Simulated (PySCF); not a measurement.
Successive ionisation energies of nobelium

Calculated with PySCF 2.14, two-component X2C-1e (Gaussian nucleus, no Breit or QED terms), each ion in its own even-tempered basis; GMP2 freezes the deep shells of the larger ions and drops the highest virtual spinors; eV.

| ion | configuration | GHF (screened spin-orbit) | GMP2 (screened spin-orbit) | NIST | kind |
| --- | --- | --- | --- | --- | --- |
| No(56+) | [Kr] 4d10 | 3625.5 | 3626.0 | 3627 ± 5 | theoretical |
| No(57+) | [Kr] 4d9 | 3704.1 | 3704.6 | 3705 ± 6 | theoretical |
| No(58+) | [Kr] 4d8 | 3788.7 | 3789.0 | 3790 ± 6 | theoretical |
| No(59+) | [Kr] 4d7 | 3876.2 | 3876.0 | 3878 ± 7 | theoretical |
| No(60+) | [Kr] 4d6 | 3962.0 | 3961.7 | 3962 ± 10 | theoretical |
| No(61+) | [Kr] 4d5 | 4043.0 | 4042.7 | 4045 ± 12 | theoretical |
| No(62+) | [Kr] 4d4 | 4234.3 | 4234.7 | 4234 ± 15 | theoretical |
| No(63+) | [Kr] 4d3 | 4319.9 | 4320.3 | 4320 ± 19 | theoretical |
| No(64+) | [Kr] 4d2 | 4411.8 | 4411.8 | 4413 ± 24 | theoretical |
| No(65+) | [Kr] 4d1 | 4497.4 | 4497.3 | 4500 ± 30 | theoretical |
| No(66+) | [Kr] | 4843.1 | 4844.6 | 4850 ± 40 | theoretical |
| No(67+) | [Ar] 3d10 4s2 4p5 | 4924.7 | 4926.1 | 4930 ± 40 | theoretical |
